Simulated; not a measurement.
Values are calculated unless marked as measured or tabulated.
Task: The table gives one normalised radial function P(r) = r R(r) of Fr26+ in [Kr] 4d10 4f14 5s1 (r in bohr). Level of theory: scalar-relativistic Kohn-Sham, PBEsol, spin-polarised, spherical densities, finite nucleus; open shells are filled with parallel spins first (spin-orbit coupling, left out, can overturn this in heavy ions); Fermi nuclear charge, rms radius 5.6951 fm (a radial shooting solver on a logarithmic mesh with Libxc functionals).

r          P
0.0005785   0.0000
0.0006575   0.0000
0.0007532   0.0000
0.0008561   0.0000
0.000973    0.0000
0.001106    0.0000
0.001267    0.0000
0.00144     0.0000
0.001637    0.0000
0.00186     0.0000
0.002131    0.0000
0.002422    0.0000
0.002753    0.0000
0.003129    0.0000
0.003585    0.0000
0.004074    0.0000
0.00463     0.0000
0.005263    0.0000
0.006029    0.0000
0.006853    0.0001
0.007788    0.0001
0.008852    0.0002
0.01014     0.0003
0.01153     0.0005
0.0131      0.0007
0.01489     0.0012
0.01706     0.0019
0.01939     0.0029
0.02204     0.0046
0.02504     0.0071
0.02869     0.0112
0.03261     0.0172
0.03706     0.0260
0.04212     0.0390
0.04826     0.0593
0.05485     0.0867
0.06234     0.1251
0.07085     0.1775
0.08118     0.2526
0.09226     0.3453
0.1049      0.4620
0.1192      0.6039
0.1365      0.7806
0.1552      0.9658
0.1764      1.1594
0.2005      1.3470
0.2297      1.5201
0.261       1.6382
0.2967      1.6954
0.3372      1.6804
0.3863      1.5829
0.4391      1.4220
0.499       1.2102
0.5672      0.9695
0.6498      0.7104
0.7385      0.4888
0.8394      0.3072
0.954       0.1740
1.093       0.0832
1.242       0.0360
1.412       0.0132
1.605       0.0040
1.838       0.0009
2.089       0.0002

Which n and l does it have? It may be an empty orbital.

Result: n = 4, l = 3: the number of nodes gives n - l - 1 = 0, the rise at small r (about r^(l+1), flatter next to the nucleus through relativity) gives l, and the extent must fit the shell. The curve is that of 4f down; the table hardly tells the two spins apart. 4f down: eigenvalue -896.71 eV, 0 radial nodes, <r> = 0.379 bohr, 90 % of the charge inside 0.584 bohr.

The calculation behind this took 0.24 s on one thread (processor not recorded).
